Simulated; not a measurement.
Results of a calculation; reference values are marked as such.
Question: The mean radii <r> (bohr) of the occupied orbitals of an atom or ion are listed with their occupations. Code: a radial shooting solver on a logarithmic mesh with Libxc functionals. Model: scalar-relativistic Kohn-Sham, r2SCAN, spin-polarised, spherical densities, finite nucleus; meta-GGA in the generalised Kohn-Sham scheme; Fermi nuclear charge, rms radius of each element as measured or else 0.836 A^(1/3) + 0.57 fm.

| orbital | occ. | <r> |
|---|---|---|
| 1s down | 1 | 0.01033 |
| 1s up | 1 | 0.01033 |
| 2s up | 1 | 0.04334 |
| 2s down | 1 | 0.04334 |
| 2p up | 3 | 0.04306 |
| 2p down | 3 | 0.04306 |
| 3s up | 1 | 0.1128 |
| 3s down | 1 | 0.1128 |
| 3p up | 3 | 0.1216 |
| 3p down | 3 | 0.1216 |
| 3d up | 5 | 0.1120 |
| 3d down | 5 | 0.1120 |
| 4s up | 1 | 0.2409 |
| 4s down | 1 | 0.2409 |
| 4p up | 3 | 0.2679 |
| 4p down | 3 | 0.2679 |
| 4d up | 5 | 0.2768 |
| 4d down | 5 | 0.2768 |
| 4f up | 7 | 0.2640 |
| 4f down | 7 | 0.2640 |
| 5s up | 1 | 0.4802 |
| 5s down | 1 | 0.4802 |
| 5p up | 3 | 0.5516 |
| 5p down | 3 | 0.5517 |
| 5d up | 5 | 0.6253 |
| 5d down | 5 | 0.6252 |
| 6s up | 1 | 1.005 |
| 6s down | 1 | 1.0000 |
| 6p up | 3 | 1.268 |
| 5f up | 7 | 0.7765 |
| 6p down | 3 | 1.256 |
| 5f down | 7 | 0.7732 |
| 7s up | 1 | 2.624 |
| 7s down | 1 | 2.765 |
| 6d up | 5 | 1.948 |
| 6d down | 2 | 2.025 |

Name the element and its charge. Open shells, if any, are filled with parallel spins first.

Answer: Z = 109, meitnerium, charge 0: Mt in [Rn] 5f14 6d7 7s2. The 1s radius gives Z: for a bare nucleus <r> = (2 gamma + 1)/(2Z) with gamma = sqrt(1 - (Z/c)^2), 0.01015 bohr for Z = 109, and screening makes it slightly larger (0.01033 here). The occupations add up to 109, and the charge is Z minus that.

Timing: the run behind this took 0.42 s on one thread (processor not recorded).
